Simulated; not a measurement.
Input (RPA@PBE/def2-TZVPP):

Input:
```yaml
crystal:
  periodic: [false, false, false]
  atoms:
    - {symbol: In, position_ang: [-0.00000000, -0.00000000, -0.31203525]}
    - {symbol: F, position_ang: [0.00000000, 0.00000000, 1.69885860]}
basis:
  gaussian:
    orbitals: def2-TZVPP
hamiltonian:
  xc: pbe
magnetization: {spin_polarized: false}
correlation: {method: rpa, electrons: outside_noble_gas}
```

End of the output:

```
integrals: 0.03 GiB planned
696 factors; integrals over basis functions are off by at most 9.0e-4 eV
mean field: 0.24 GiB planned
mean field evaluation 1: about -7887.3824 eV, gradient 4.9e1 eV
mean field evaluation 2: about -7887.3830 eV, gradient 4.9e1 eV
mean field evaluation 4: about -7890.9804 eV, gradient 1.1e1 eV
mean field evaluation 8: about -7891.2782 eV, gradient 5.6e-1 eV
mean field evaluation 16: about -7891.2780 eV, gradient 1.4e-6 eV
mean field evaluation 32: about -7764.0434 eV, gradient 1.2e2 eV
mean field -7891.27799308 eV, -289.9991173452 hartree, gradient 9.2e-6 eV, S^2 0.000000; 1 other end points of the search recorded, 0 dependent functions left out
10 core orbitals not correlated, not the lowest: weight in the atoms' cores, before any rotation towards them, 0.961 or more for the frozen orbitals, at most 0.030 for the correlated occupied ones
reference -7856.48727613 eV, -288.7205820793 hartree; 5, 5 occupied and 66, 66 virtual orbitals, 696 factors
Total energy: -7869.45456886 eV, -289.1971212977 hartree
```
